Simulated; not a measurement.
Consider the redistribution: `C=[CH][SnH3]` + `NC(F)O[SiH2]F` → `N[CH](F)[SnH3]` + `C=CO[SiH2]F`.

Program: an electronic-structure code. Geometries: PBE0-D4/def2-TZVP. ΔE: electronic, gas phase. CCSD(T)/CBS is the MP2 limit (def2-TZVPP, def2-QZVPP) plus CCSD(T) − MP2 in def2-TZVPP, frozen cores. Functionals use def2-TZVPP. B3LYP here is the variant with VWN-RPA as its local correlation; programs differ in this. def2 core potentials past Kr. For Sn outer-core shells are correlated without core-valence functions, which leaves a few kJ/mol of doubt a bond. One conformer a species, not always the lowest.

`C=[CH][SnH3]`:

```xyz
9

C    -1.374   -0.795   -0.481
C    -0.642    0.312   -0.473
Sn    1.228    0.443    0.527
H    -1.059   -1.704    0.026
H    -2.330   -0.848   -0.997
H    -1.013    1.188   -1.000
H     2.473    0.831   -0.577
H     1.536   -1.078    1.241
H     1.180    1.652    1.733
```

`NC(F)O[SiH2]F`:

```xyz
11

N     1.519   -0.067   -1.371
C     0.866    0.066   -0.143
F     0.662    1.412    0.220
O    -0.370   -0.528   -0.218
Si   -1.626   -0.314    0.815
F    -1.153   -0.650    2.301
H     0.960    0.301   -2.129
H     2.432    0.365   -1.359
H     1.472   -0.349    0.668
H    -2.131    1.071    0.817
H    -2.632   -1.307    0.398
```

`N[CH](F)[SnH3]`:

Z-matrix (Å, degrees):
```
C
F 1 1.418
Sn 1 2.176 2 107.8
N 1 1.402 2 113.0 3 123.0
H 1 1.092 2 105.1 3 -117.9
H 3 1.709 1 106.8 2 83.1
H 3 1.704 1 110.3 2 -36.8
H 3 1.706 1 109.6 2 -158.0
H 4 1.013 1 113.5 2 62.3
H 4 1.010 1 113.8 2 -64.3
```

`C=CO[SiH2]F`:

Z-matrix (Å, degrees):
```
Si
F 1 1.592
O 1 1.635 2 110.4
H 1 1.481 2 106.8 3 -119.5
H 1 1.473 2 108.3 3 116.3
C 3 1.360 1 126.6 2 -80.9
C 6 1.322 3 122.4 1 170.1
H 6 1.089 3 115.4 1 -10.7
H 7 1.082 6 121.4 3 -0.8
H 7 1.081 6 119.6 3 179.2
```

```
             level  ΔE (kcal/mol)  difference from CCSD(T)/CBS
            PBE-D4            7.4                         -3.9
         r2SCAN-D4            9.8                         -1.5
           PBE0-D4            9.6                         -1.7
          B3LYP-D4            8.8                         -2.5
           ωB97X-V           10.8                         -0.5
           ωB97M-V           10.8                         -0.5
            B2PLYP           10.3                         -1.0
               PBE            7.3                         -4.0
            r2SCAN            9.8                         -1.5
              PBE0            9.5                         -1.8
             B3LYP            8.6                         -2.7
     HF/def2-TZVPP           14.4                          3.1
    MP2/def2-TZVPP           12.4                          1.1
SCS-MP2/def2-TZVPP           12.3                          1.0
   CCSD/def2-TZVPP           12.5                          1.2
CCSD(T)/def2-TZVPP           12.2                          0.9
     HF/def2-QZVPP           14.3                          3.0
    MP2/def2-QZVPP           11.8                          0.5
SCS-MP2/def2-QZVPP           11.8                          0.5
      HF/CBS(def2)           14.3                          3.0
     MP2/CBS(def2)           11.5                          0.2
    CCSD/CBS(def2)           11.5                          0.2
       CCSD(T)/CBS           11.3                            0
```

Largest T1 diagnostic among the species: 0.013.

From PBE to PBE0 (25 % exact exchange), in def2-TZVPP and without D4, ΔE moves by +2.2 kcal/mol. In def2-TZVPP, CCSD(T) changes the Hartree–Fock value by −2.2 kcal/mol (the triples alone add −0.3 kcal/mol) and MP2 changes it by −2.0 kcal/mol.

CCSD(T)/CBS has its own doubt, a few kJ/mol and more with outer-core shells, so smaller differences from it don't rank the levels.

Wall times of runs on species here (9 to 11 atoms): PBE-D4/def2-TZVPP single point (4 runs), 1.6 to 2.9 s each on 2 to 4 threads; B3LYP-D4/def2-TZVPP single point (4 runs), 2.6 to 5.5 s each on 2 to 4 threads; B97M-V/def2-TZVPP single point, 4 s on 2 threads; wB97M-V/def2-TZVPP single point (4 runs), 6 to 13 s each on 2 to 4 threads; PBE0-D4/def2-TZVP relaxation (4 runs), 12 to 55 s each on 2 to 4 threads; CCSD(T)/def2-TZVPP single point (4 runs), 27 s to 6.3 min each on 2 to 4 threads. They ran on Arm Neoverse V1 or Arm Neoverse V2 (where recorded). Some hosts were shared with other jobs. The program was a development build.
